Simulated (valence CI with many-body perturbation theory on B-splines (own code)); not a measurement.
## Energy levels of No88+

Method: valence CI with perturbative core correlation (CI+MBPT): four valence electrons over a frozen Dirac-Fock core [Ne], a basis of 11 s, 11 p, 10 d, 8 f, 5 g, 2 h functions for each j, with the one-electron correlation potential Σ1, the two-electron term Σ2, the three-electron term Σ3, Breit, model QED; selected CI, second order for the rest, scaled by the run's own slope (own B-spline code, finite nucleus).

No measured spectrum was set against this ion. As an estimate, large intervals hold to a few tenths of a per cent, small ones and those within an open d or f shell to about a per cent. Among the levels kept, up to 640 cm⁻¹ of a level comes from second order outside the variational space, and about a tenth of that is noise between levels of different J, which matters for small intervals.

Levels 91 to 135 of 167, with energies above the lowest level, (3s^2 3p1/2^2) J=0. "Leading %" is the weight of the configuration and term that name the level; weights of strongly mixed levels are sums over their largest components and can fall short. In the jj column 3d3/2^4 stands for four electrons in 3d with j = 3/2. Lifetimes count E1, E2, E3, M1 and M2 decay at the calculated energies, and are blank where another channel may lead or the interval is too uncertain; long ones can be off by a factor of two.

```csv
No.,Configuration,Term,J,E (eV),Leading %,g,Leading jj,Lifetime
91,3s 3p 3d2,3D°,1,4915.7,45,0.986,3s 3p1/2 3d3/2 3d5/2 (94 %),271 fs
92,3p3 3d,3P°,1,4917.2,19,1.135,3p1/2^2 3p3/2 3d5/2 (64 %),142 fs
93,3s 3p 3d2,3P°,0,4920.7,49,,3s 3p1/2 3d3/2 3d5/2 (98 %),286 fs
94,3s 3p 3d2,5D°,3,4938.4,13,1.185,3s 3p1/2 3d3/2 3d5/2 (81 %),16.0 fs
95,3s 3p 3d2,3P°,2,4938.5,22,1.305,3s 3p1/2 3d3/2 3d5/2 (100 %),19.0 fs
96,3s 3p 3d2,3F°,4,4948.5,31,1.203,3s 3p1/2 3d3/2 3d5/2 (84 %),12.3 fs
97,3s 3p 3d2,3F°,2,4965.3,12,1.165,3s 3p1/2 3d3/2 3d5/2 (84 %),11.4 fs
98,3s 3p 3d2,3G°,3,4966.1,23,1.032,3s 3p1/2 3d3/2 3d5/2 (83 %),13.0 fs
99,3s 3p 3d2,1P°,1,4984.0,13,1.096,3s 3p1/2 3d3/2 3d5/2 (72 %),10.2 fs
100,3s2 3d2,3F,4,4985.3,76,1.168,3s^2 3d5/2^2 (98 %),286 fs
101,3s2 3d2,1D,2,5001.2,47,1.181,3s^2 3d5/2^2 (98 %),259 fs
102,3s2 3d2,1S,0,5041.2,62,,3s^2 3d5/2^2 (98 %),229 fs
103,3p2 3d2,3F,3,5209.7,34,1.057,3p1/2^2 3d3/2 3d5/2 (99 %),565 fs
104,3p2 3d2,3P,2,5226.5,23,1.146,3p1/2^2 3d3/2 3d5/2 (99 %),535 fs
105,3p2 3d2,1G,4,5231.4,27,1.030,3p1/2^2 3d3/2 3d5/2 (99 %),530 fs
106,3s 3p 3d2,5D°,4,5235.9,35,1.287,3s 3p1/2 3d5/2^2 (99 %),276 fs
107,3p2 3d2,3P,1,5236.2,38,1.481,3p1/2^2 3d3/2 3d5/2 (99 %),509 fs
108,3s 3p 3d2,3D°,2,5258.6,25,1.340,3s 3p1/2 3d5/2^2 (100 %),269 fs
109,3s 3p 3d2,3G°,5,5261.5,41,1.192,3s 3p1/2 3d5/2^2 (100 %),338 fs
110,3s 3p 3d2,3D°,3,5282.8,30,1.207,3s 3p1/2 3d5/2^2 (100 %),288 fs
111,3s 3p 3d2,3G°,4,5286.7,29,1.052,3s 3p1/2 3d5/2^2 (99 %),287 fs
112,3s 3p 3d2,3D°,3,5289.7,37,1.141,3s 3p1/2 3d5/2^2 (98 %),194 fs
113,3s 3p 3d2,3F°,2,5297.3,27,1.040,3s 3p1/2 3d5/2^2 (99 %),218 fs
114,3s 3p 3d2,3D°,1,5298.8,30,1.152,3s 3p1/2 3d5/2^2 (99 %),210 fs
115,3s 3p 3d2,3P°,0,5302.2,75,,3s 3p1/2 3d5/2^2 (99 %),245 fs
116,3s 3p 3d2,3P°,1,5329.3,48,1.279,3s 3p1/2 3d5/2^2 (99 %),208 fs
117,3p2 3d2,3F,4,5595.6,34,1.169,3p1/2^2 3d5/2^2 (99 %),322 fs
118,3p2 3d2,3P,2,5611.8,23,1.181,3p1/2^2 3d5/2^2 (99 %),286 fs
119,3p2 3d2,3P,0,5651.3,62,,3p1/2^2 3d5/2^2 (99 %),242 fs
120,3s 3p3,3P°,2,5652.8,50,1.456,3s 3p3/2^3 (99 %),20.8 fs
121,3s 3p3,1P°,1,5707.0,34,1.154,3s 3p3/2^3 (99 %),8.74 fs
122,3p4,1D,2,5949.6,20,1.285,3s 3p3/2^2 3d3/2 (70 %),20.7 fs
123,3s 3p2 3d,5P,1,5962.7,32,1.769,3s 3p3/2^2 3d3/2 (70 %),20.9 fs
124,3s 3p2 3d,3F,3,5975.1,25,1.251,3s 3p3/2^2 3d3/2 (99 %),19.2 fs
125,3p4,3P,1,5980.4,49,1.399,3s 3p3/2^2 3d3/2 (51 %),8.71 fs
126,3s 3p2 3d,3F,4,5982.4,43,1.190,3s 3p3/2^2 3d3/2 (99 %),19.4 fs
127,3p4,1D,2,5987.6,26,1.166,3s 3p3/2^2 3d3/2 (60 %),11.9 fs
128,3s 3p2 3d,3D,1,6024.6,61,0.610,3s 3p3/2^2 3d3/2 (95 %),11.3 fs
129,3s 3p2 3d,3D,2,6044.0,47,1.087,3s 3p3/2^2 3d3/2 (97 %),10.7 fs
130,3s 3p2 3d,3F,3,6044.0,32,0.983,3s 3p3/2^2 3d3/2 (99 %),7.70 fs
131,3s 3p2 3d,3P,0,6046.8,79,,3s 3p3/2^2 3d3/2 (98 %),7.42 fs
132,3s 3p2 3d,3D,1,6062.5,36,1.047,3s 3p3/2^2 3d3/2 (82 %),6.20 fs
133,3s 3p2 3d,3F,2,6070.7,24,1.040,3s 3p3/2^2 3d3/2 (71 %),5.38 fs
134,3p3 3d,3F°,2,6259.6,36,1.005,3p1/2 3p3/2^2 3d3/2 (78 %),17.3 fs
135,3p3 3d,5D°,1,6268.1,38,1.015,3p1/2 3p3/2^2 3d3/2 (87 %),14.7 fs
```

Where two levels of one J and parity lie close, their mixing, g and order are uncertain.

Run time: the run behind this took 73 s on one thread of Intel Xeon 6975P-C (Granite Rapids). The host was shared, so the time is rough.
